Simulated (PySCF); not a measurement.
C₂H₈AlClO, neutral, multiplicity 1. Atoms are numbered in the order given.

```xyz
13

Al    -0.3251     0.3749     1.0303
H      0.9221     0.2282     2.0101
H     -1.7831    -0.0542     1.4934
Cl    -0.2028     2.0551    -0.3027
C      1.1675    -0.9778    -1.1379
O      0.0409    -1.0758    -0.2600
C     -0.3132    -2.4104     0.1050
H      0.9655    -1.5630    -2.0480
H      1.2790     0.0839    -1.3890
H      2.0723    -1.3529    -0.6324
H      0.5119    -2.8855     0.6609
H     -0.5400    -2.9876    -0.8046
H     -1.2070    -2.3440     0.7383
```

Geometry: ωB97X-D3(BJ)/def2-SVP. The structure was generated by enumeration; whether it is a known compound was not checked.

Method: PBE/pcSseg-1 (PySCF).

GIAO shieldings, no solvent; atoms listed in one row are averaged. δ = σ(ref) − σ: ¹H against TMS (σ = 31.49 ppm); ³⁵Cl against HCl (σ = 936.5 ppm); ¹³C against TMS (σ = 182.0 ppm); ¹⁷O against H2O (σ = 334.3 ppm), references at their B3LYP-D3(BJ)/def2-TZVP geometries, non-relativistic (without spin–orbit terms, shifts of atoms bonded to Cl or Br come out too high).

Computed chemical shifts:
| nucleus | atoms | count | δ (ppm) |
|---|---|---|---|
| ¹H | H2, H3 | 2 | 4.55 |
| ¹H | H8, H9, H10 | 3 | 4.04 |
| ¹H | H11, H12, H13 | 3 | 3.96 |
| ³⁵Cl | Cl4 | 1 | -11.3 |
| ¹³C | C5, C7 | 2 | 65.2 |
| ¹⁷O | O6 | 1 | 21.8 |
